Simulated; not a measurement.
Consider the ligand exchange at the Si–O bond: `[BH2][AlH][O][SiH2]C` + `OB(O)[TeH]` → `C[SiH2][Te]B(O)O` + `[BH2][AlH][OH]`.

Gas-phase electronic energies from the program, PBE0-D4/def2-TZVP geometries. CBS: MP2 limit from def2 TZ/QZ plus the TZ coupled-cluster correction, frozen cores. DFT in def2-TZVPP. B3LYP here is the variant with VWN-RPA as its local correlation; programs differ in this. def2 core potentials past Kr. For Te outer-core shells are correlated without core-valence functions, which leaves a few kJ/mol of doubt a bond. One conformer a species, not always the lowest.

Is it downhill or uphill in electronic energy at CCSD(T)/CBS, and by how much? (An estimate is asked.)

The calculation gave: Uphill: ΔE = +9.7 kcal/mol.

What do these levels give: PBE0-D4, B3LYP-D4, ωB97X-V, B2PLYP, PBE, r2SCAN, B3LYP, MP2/def2-TZVPP, SCS-MP2/def2-QZVPP, HF/CBS(def2), MP2/CBS(def2), CCSD/CBS(def2)? (Best estimate.)

The program gave: PBE0-D4 8.1, B3LYP-D4 11.4, ωB97X-V 10.8, B2PLYP 11.9, PBE 8.0, r2SCAN 10.8, B3LYP 12.9, MP2/def2-TZVPP 9.0, SCS-MP2/def2-QZVPP 10.7, HF/CBS(def2) 17.2, MP2/CBS(def2) 7.6, CCSD/CBS(def2) 10.7 kcal/mol.

Largest T1 diagnostic among the species: 0.012.

From PBE to PBE0 (25 % exact exchange), in def2-TZVPP and without D4, ΔE moves by +0.8 kcal/mol. The D4 term adds −1.5 kcal/mol with B3LYP and −0.8 kcal/mol with PBE0; it sums over pairs of atoms, weighted by their polarisabilities, and B3LYP, whose exchange is more repulsive, gets the larger term.

Wall-clock times of runs on species here (7 to 13 atoms): PBE0-D4/def2-TZVPP single point (4 runs), 1.8 to 3.9 s each on 2 to 4 threads, plus one NVIDIA H100 GPU for one of the runs; PBE0-D4/def2-TZVP vibrational analysis (2 runs), 46 to 92 s each on 2 threads. They ran on various AMD EPYC, Arm Neoverse and Intel Xeon processors (where recorded). Some hosts and some GPUs were shared, and the program was a development build.
